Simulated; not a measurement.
Reactions of `[CH3][SnH]([OH])[SH]`.

Calculated with an electronic-structure code (gas phase, PBE0-D4/def2-TZVP geometries, no zero-point term in ΔE). CCSD(T)/CBS adds triple-zeta CCSD(T) − MP2 to the extrapolated MP2 energy (def2 sets, frozen cores). This one scheme is used for every species. DFT in def2-TZVPP. Triplets are unrestricted, without spin–orbit coupling. Elements past krypton have def2 core potentials. For Br, In, Sn outer-core shells are correlated without core-valence functions, which leaves a few kJ/mol of doubt a bond. Scalar relativity is left out up to krypton. One conformer a species, not always the lowest.

```
                                                                                             reaction  PBE0-D4 (kJ/mol)  ωB97M-V (kJ/mol)  B2PLYP (kJ/mol)
                                           `[CH3][SnH]([OH])[SH]` + H–F → `[CH3][SnH]([OH])[F]` + H₂S                 7                -3               -6
        `[CH3][SnH]([OH])[SH]` + `[OH][In]([OH])[Br]` → `[CH3][SnH]([OH])[Br]` + `[OH][In]([OH])[SH]`                -5                -6               -5
                                        `[CH3][SnH]([OH])[SH]` → `[CH2]` (triplet) + `[OH][SnH2][SH]`               468               473              463
                                          `[CH3][SnH]([OH])[SH]` + HBr → `[CH3][SnH]([OH])[Br]` + H₂S               -46               -48              -48
                                        `[CH3][SnH]([OH])[SH]` + CH₃OH → `C[O][SnH]([CH3])[SH]` + H₂O                 2                 3                5
                                                          `[CH3][SnH]([OH])[SH]` → `O[CH2][SnH2][SH]`               131               137              144
                                                               `[CH3][SnH]([OH])[SH]` → `SC[O][SnH3]`               183               183              190
                                                 `[CH3][SnH]([OH])[SH]` + H₂ → `[OH][SnH2][SH]` + CH₄               -34               -33              -36
                 `[CH3][SnH]([OH])[SH]` + `[AlH2][CH2][SiH3]` → `[CH3][SnH]([OH])[AlH2]` + `[SiH3]CS`               103               111              108
`[CH3][SnH]([OH])[SH]` + `[CH3][Sn]([F])([F])[F]` → `[CH3][SnH]([CH3])[OH]` + `[F][Sn]([F])([F])[SH]`                41                40               41
```

Q: Give the CCSD(T)/CBS values in the same order. (An estimate is asked.)

A: The calculation gave: 4, -6, 478, -48, -2, 147, 198, -26, 109, 39 kJ/mol.

Largest T1 diagnostic: 0.016, for `[OH][In]([OH])[SH]`.

Wall-clock times of runs on species here (2 to 13 atoms): PBE0-D4/def2-TZVPP single point (23 runs), 0.05 to 4.3 s each on 2 to 4 threads, plus one NVIDIA H100 GPU for one of the runs; wB97M-V/def2-TZVPP single point (23 runs), 0.15 to 17 s each on 2 to 4 threads, plus one NVIDIA H100 GPU for one of the runs; PBE0-D4/def2-TZVP relaxation (23 runs), 0.15 s to 3.6 min each on 2 to 4 threads, plus one NVIDIA H100 GPU for 2 of the runs; PBE0-D4/def2-TZVP vibrational analysis (18 runs), 0.15 s to 3.1 min each on 2 to 4 threads. They ran on various AMD EPYC, Arm Neoverse and Intel Xeon processors (where recorded). Some hosts and some GPUs were shared with other jobs. The program was a development build.
